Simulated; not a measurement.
Program: an electronic-structure code.

Input:

```yaml
crystal:
  periodic: [false, false, false]
  atoms:
    - { symbol: C, position_ang: [-0.301349, -1.976033, 0.224154] }
    - { symbol: O, position_ang: [-0.62595, -0.756181, -0.502608] }
    - { symbol: C, position_ang: [-0.471008, 0.361815, 0.389313] }
    - { symbol: O, position_ang: [0.867121, 0.732269, 0.629369] }
    - { symbol: Si, position_ang: [1.791274, 0.764056, -0.809327] }
    - { symbol: C, position_ang: [-1.60087, 1.355969, 0.435803] }
    - { symbol: O, position_ang: [-1.340088, 0.422517, 1.539525] }
    - { symbol: H, position_ang: [0.731097, -1.966372, 0.605281] }
    - { symbol: H, position_ang: [-0.985304, -2.132972, 1.071437] }
    - { symbol: H, position_ang: [-0.4108, -2.805898, -0.484557] }
    - { symbol: H, position_ang: [2.961512, 1.514615, -0.469827] }
    - { symbol: H, position_ang: [2.174425, -0.556601, -1.21376] }
    - { symbol: H, position_ang: [1.075204, 1.410472, -1.869605] }
    - { symbol: H, position_ang: [-1.380476, 2.409635, 0.635045] }
    - { symbol: H, position_ang: [-2.506686, 1.17191, -0.150943] }
basis:
  gaussian: { orbitals: STO-3G }
hamiltonian:
  xc: { name: BHLYP }
  dispersion: d4
md:
  timestep: 0.5
  n_steps: 25
  ensemble: nvt_langevin
  initial_velocities: maxwell_boltzmann
  seed: 290631
```

Launched with:

```bash
$ dft run input.yaml --threads 1 --pin off --max-ram 2048MiB --backend cpu --events-out ev --progress --plain --runs-dir out
```

Problem. What does the program answer?

Solution. The program refused the input.

```
Error: invalid value for `md.temperature`: is required — the nvt_* ensembles, npt_langevin and the maxwell_boltzmann velocity draw need a target temperature in K
```

Run time: the BHLYP-D4/STO-3G dynamics run behind this (15 atoms in its input) lasted 0.03 s of wall time on one thread of Arm Neoverse V1. The host was shared, and the program was a development build.
